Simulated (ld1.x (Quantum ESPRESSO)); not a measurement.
Building the PAW potential for polonium (PBE, scalar-relativistic).

| Quantity | Value |
| --- | --- |
| Element | polonium (Po) |
| Generator | ld1.x (Quantum ESPRESSO) 7.5 |
| Type | PAW |
| Functional | PBE |
| Relativity | scalar-relativistic |
| Frozen core | [Xe] 4f14 |
| Valence charge | 16 |
| Reference configuration | 5d10 6s2 6p4 |
| Partial waves | 6s (bound): rcut 1.40, rcutus 1.65 bohr; 6s channel at -0.85 Ry: rcut 1.40, rcutus 1.65 bohr; 6p (bound): rcut 1.85, rcutus 2.30 bohr; 6p channel at 0.65 Ry: rcut 1.85, rcutus 2.30 bohr; 5d (bound): rcut 0.95, rcutus 1.20 bohr; 5d channel at 2 Ry: rcut 0.95, rcutus 1.20 bohr |
| Local potential | all-electron potential smoothed inside 2.25 bohr (lloc = -1) |
| Core correction | a·sin(br)/r model core, default radius (ld1.x builds one for every PAW set, though the input has nlcc=.false.) |
| Augmentation charge | PSQ, inside the norm-conserving radii |

All-electron outer shells of the reference configuration (PBE, scalar-relativistic, ld1.x):

| shell | level (eV) | outermost node (bohr) | outermost maximum (bohr) |
| --- | --- | --- | --- |
| 5s | -171.91 | 0.43 | 0.76 |
| 5p | -106.19 | 0.47 | 0.83 |
| 5d | -33.23 | 0.50 | 0.99 |
| 6s | -16.91 | 0.96 | 1.79 |
| 6p | -5.62 | 1.11 | 2.30 |

Q: Is a potential produced?

A: No. ld1.x (Quantum ESPRESSO) 7.5 stopped with "run_pseudo: Errors in PS-KS equation": the pseudo-atom solver did not find the valence states with the expected number of nodes, which is the usual sign of a ghost state. Before that it printed "Warning: n=1, l=0 expected 0 nodes, found 1".

Time and hardware: the run behind this lasted 0.66 s of wall time on one thread (processor not recorded).
